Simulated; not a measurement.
Gas-phase electronic energies from the program, PBE0-D4/def2-TZVP geometries. CCSD(T)/CBS is the MP2 limit (def2-TZVPP, def2-QZVPP) plus CCSD(T) − MP2 in def2-TZVPP, frozen cores. This one scheme is used for every species. DFT in def2-TZVPP. B3LYP here is the variant with VWN-RPA as its local correlation; programs differ in this. Each species was taken in one conformer, which may not be the lowest.

Consider the redistribution: `O[SiH](O)O` + `BN(C)[SiH2]F` → `CN([SiH2]F)[SiH](O)O` + `BO`.

```tsv
level	ΔE (kcal/mol)	difference from CCSD(T)/CBS
r2SCAN-D4	9.3	-0.5
ωB97X-V	8.7	-1.1
ωB97M-V	8.8	-1.0
B2PLYP	10.3	0.5
PBE	9.8	0.0
PBE0	10.0	0.2
B3LYP	10.7	0.9
HF/def2-TZVPP	11.0	1.2
MP2/def2-TZVPP	9.7	-0.1
SCS-MP2/def2-TZVPP	9.8	0.0
CCSD/def2-TZVPP	9.8	0.0
HF/def2-QZVPP	11.1	1.3
MP2/def2-QZVPP	9.9	0.1
SCS-MP2/def2-QZVPP	10.0	0.2
HF/CBS(def2)	11.1	1.3
MP2/CBS(def2)	10.0	0.2
CCSD(T)/CBS	9.8	0
```

Largest T1 diagnostic among the species: 0.014.

The D4 term adds −2.0 kcal/mol with B3LYP and −1.2 kcal/mol with PBE0; it sums over pairs of atoms, weighted by their polarisabilities, and B3LYP, whose exchange is more repulsive, gets the larger term. In def2-TZVPP, CCSD(T) changes the Hartree–Fock value by −1.6 kcal/mol (the triples alone add −0.3 kcal/mol) and MP2 changes it by −1.3 kcal/mol.

CCSD(T)/CBS has its own doubt, a few kJ/mol and more with outer-core shells, so smaller differences from it don't rank the levels.

Wall-clock times of runs on species here (5 to 15 atoms): PBE0-D4/def2-TZVPP single point (4 runs), 0.65 to 15 s each on 2 to 4 threads, plus one NVIDIA H100 GPU for one of the runs; PBE0-D4/def2-TZVP vibrational analysis (2 runs), 13 to 90 s each on 2 threads. They ran on AMD EPYC 7R13 or Arm Neoverse V1 (where recorded). Some hosts and some GPUs were shared with other jobs. The program was a development build.
